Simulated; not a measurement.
`CO[SiH2]CCl` + `O=C[SiH2]F` → `CO[SiH2][SiH2]F` + `O=CCCl`  (formal exchange of groups at the Si–C bond)

Computed with an electronic-structure code on PBE0-D4/def2-TZVP structures; ΔE is electronic, products minus reactants. CBS: MP2 limit from def2 TZ/QZ plus the TZ coupled-cluster correction, frozen cores. Functionals use def2-TZVPP. HSE06 is defined as in plane-wave codes. One conformer a species, not always the lowest.

`CO[SiH2]CCl`:

```xyz
12

C    -1.293    1.424    0.287
O    -1.075    0.343   -0.594
Si    0.378   -0.314   -0.952
C     0.993   -1.473    0.395
Cl    1.293   -0.555    1.901
H    -2.224    1.915    0.000
H    -1.378    1.073    1.319
H    -0.480    2.157    0.236
H     0.186   -1.113   -2.188
H     1.402    0.749   -1.142
H     1.932   -1.954    0.111
H     0.266   -2.251    0.627
```

`O=C[SiH2]F`:

Z-matrix (Å, degrees):
```
Si
C 1 1.917
F 1 1.600 2 109.7
H 1 1.480 2 108.6 3 -119.1
H 1 1.480 2 108.7 3 119.2
O 2 1.206 1 117.9 3 -180.0
H 2 1.115 1 122.0 3 -0.0
```

`CO[SiH2][SiH2]F`:

Cartesian coordinates in Å:
```
C 1.615 -0.956 0.660
O 1.336 0.420 0.514
Si -0.193 1.023 0.561
Si -1.506 0.258 -1.239
F -1.628 -1.347 -1.175
H 1.142 -1.551 -0.130
H 1.271 -1.331 1.630
H 2.695 -1.091 0.598
H -0.069 2.500 0.478
H -0.869 0.653 1.840
H -0.911 0.601 -2.558
H -2.883 0.820 -1.178
```

`O=CCCl`:

```xyz
7

O    -0.640   -1.389    1.103
C    -0.675   -0.539    0.262
C     0.511    0.343   -0.044
Cl    0.490    0.874   -1.734
H    -1.586   -0.332   -0.336
H     1.438   -0.190    0.159
H     0.462    1.233    0.588
```

```
             level  ΔE (kJ/mol)  difference from CCSD(T)/CBS
            PBE-D4         -6.3                        -14.5
            B97M-V         -4.1                        -12.3
           PBE0-D4         -5.1                        -13.3
          HSE06-D4         -5.1                        -13.3
      CAM-B3LYP-D4          5.1                         -3.1
          PBE-QIDH          0.8                         -7.4
            revPBE         -7.6                        -15.8
              BLYP          1.9                         -6.3
            r2SCAN          0.1                         -8.1
           r2SCANh          0.2                         -8.0
         CAM-B3LYP          4.1                         -4.1
           LC-ωPBE         -1.6                         -9.8
     CCSD/def2-SVP         -1.1                         -9.3
    MP2/def2-TZVPP         11.5                          3.3
CCSD(T)/def2-TZVPP          6.8                         -1.4
SCS-MP2/def2-QZVPP         12.4                          4.2
       CCSD(T)/CBS          8.2                            0
```

Largest T1 diagnostic among the species: 0.014.

At CCSD(T), def2-SVP lies −9.8 kJ/mol from the extrapolated value and def2-TZVPP −1.4 kJ/mol. Leaving LDA and LC-ωPBE aside and taking each functional with its dispersion term where it has one, the values, not all of them listed here, spread over 17.2 kJ/mol, from PBE-D4 to ωB97M-V.

CCSD(T)/CBS has its own doubt, a few kJ/mol and more with outer-core shells, so smaller differences from it don't rank the levels.

Wall-clock times of runs on species here (7 to 12 atoms): PBE-D4/def2-TZVPP single point (4 runs), 1.7 to 2.6 s each; PBE0-D4/def2-TZVPP single point (4 runs), 1.8 to 3.3 s each; CAM-B3LYP-D4/def2-TZVPP single point (4 runs), 2.1 to 3.8 s each; wB97M-V/def2-TZVPP single point (4 runs), 6.5 to 12 s each; PBE0-D4/def2-TZVP relaxation (4 runs), 16 to 41 s each; PBE0-D4/def2-TZVP vibrational analysis (4 runs), 60 s to 2.7 min each. They ran on 2 to 4 threads of various AMD EPYC, Arm Neoverse and Intel Xeon processors. The hosts were shared with other jobs. The program was a development build.
